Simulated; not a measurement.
Cn, configuration [Rn] 5f14 6d10 7s2 (a chosen configuration; the ground configuration is not known).

All-electron calculation, scalar-relativistic Kohn-Sham, PBEsol, spin-polarised, spherical densities, finite nucleus; Fermi nuclear charge, rms radius 6.07 fm (estimated from 0.836 A^(1/3) + 0.57 fm). Program: a radial shooting solver on a logarithmic mesh with Libxc functionals.

Energy parts (hartree):
| part | energy |
|---|---|
| total | -46898.6863 |
| kinetic | 62046.3832 |
| electron-nucleus | -124991.8034 |
| Hartree | 16719.2077 |
| exchange-correlation | -672.4738 |

Orbitals (lengths in bohr, moments of r in powers of bohr; r(90%) holds 90 % of the orbital's charge):
orbital  occ.  eigenvalue (hartree)  r(90%)
1s          2             -7059.067  0.0187
2s          2             -1436.786  0.0653
2p          6             -1079.848  0.0685
3s          2             -384.8008   0.159
3p          6             -289.5810   0.176
3d         10             -231.6777   0.167
4s          2             -109.6430   0.328
4p          6             -78.83412   0.371
4d         10             -56.81106   0.392
4f         14             -36.35619   0.384
5s          2             -28.25273   0.637
5p          6             -17.99511   0.742
5d         10              -9.98457   0.852
6s          2              -4.98859    1.30
5f         14              -2.66517    1.07
6p          6              -2.24940    1.66
7s          2              -0.34244    3.61
6d         10              -0.29858    2.69

The highest occupied level is 6d at -8.125 eV. Summed over all electrons, <r^2> = 77.96 bohr^2, which gives a Langevin (diamagnetic) susceptibility term of -61.7 x 10^-6 cm^3/mol. The electron density at the nucleus is 4.048e+07 e/bohr^3 (large components only).

The calculation behind this took 0.32 s of wall time on one thread (processor not recorded).
